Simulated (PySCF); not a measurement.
C$_{2}$H$_{6}$Cl$_{2}$Si, charge -1, doublet, at a GFN2-xTB geometry (a state made from the parent by changing its charge; the spin is typed, not shown lowest); MN15/3-21G (PySCF).

This input is right and runs as meant.

Input for PySCF:
```python
from pyscf import gto, scf, dft

mol = gto.Mole()
mol.atom = '''
C 
Si 1 1.915380
C  2 1.915409 1 110.962871
Cl 2 2.374640 1 93.993825 3 95.644791
Cl 2 2.367878 1 93.852998 4 168.574651
H  1 1.087654 2 110.561210 3 57.543422
H  1 1.086722 6 107.616871 2 -121.779759
H  1 1.087197 7 107.724457 6 117.194923
H  3 1.086737 2 111.335686 1 -179.782091
H  3 1.087486 9 107.664503 2 -121.409425
H  3 1.087369 9 107.670298 10 -117.192027
'''
mol.basis = '3-21g'
mol.charge = -1
mol.spin = 1
mol.verbose = 4
mol.build()

mf = dft.UKS(mol)
mf.xc = 'mn15'
mf.kernel()
```

It converges to -1282.24845 Eh.

Edit:
```diff
 H  1 1.086722 6 107.616871 2 -121.779759
-H  1 1.087197 7 107.724457 6 117.194923
+H  1 107.724457 7 1.087197 6 117.194923
 H  3 1.086737 2 111.335686 1 -179.782091
```

Q: Predict the outcome of the edited job.

A: Distance and angle are swapped in row 8. The run ends without an error, but with the wrong result: -1282.05203 Eh against -1282.24845 Eh for the correct input (123.3 kcal/mol). Signs: nuclear repulsion 321.65 Eh in place of 334.40 Eh.

Edit:
```diff
 H  1 1.086722 6 107.616871 2 -121.779759
-H  1 1.087197 7 107.724457 6 117.194923
+H  1 1.087197 1 107.724457 6 117.194923
 H  3 1.086737 2 111.335686 1 -179.782091
```

Q: What happens when this is run?

A: Row 8 names one atom for both the bond and the angle. The program stops before any SCF cycle: `numpy.linalg.LinAlgError: A singular matrix detected: slice(s) [0] are singular.`.

Edit:
```diff
 '''
-mol.basis = '3-21g'
+mol.basis = '3-221g'
 mol.charge = -1
```

Q: Predict the outcome of the edited job.

A: The basis name is misspelt as 3-221g. The program stops before any SCF cycle: `pyscf.lib.exceptions.BasisNotFoundError: 3-221g`.

Edit:
```diff
 mf.xc = 'mn15'
+mf.max_cycles = 200
+mf.conv_tol = 1e-2
 mf.kernel()
```

Q: What happens when this is run?

A: mf.max_cycles is no attribute (max_cycle is), and conv_tol is loose. The run ends without an error and gives nearly the same energy, 48.0 µEh from the correct input's -1282.24845 Eh.

Edit:
```diff
 mol.spin = 1
+mol.max_memory = 4
 mol.build()
```

Q: What does the program do after this edit?

A: max_memory was typed in GB, but PySCF reads MB. The program accepts it and gives the same energy as the correct input, -1282.24845 Eh, so here the slip does no harm.
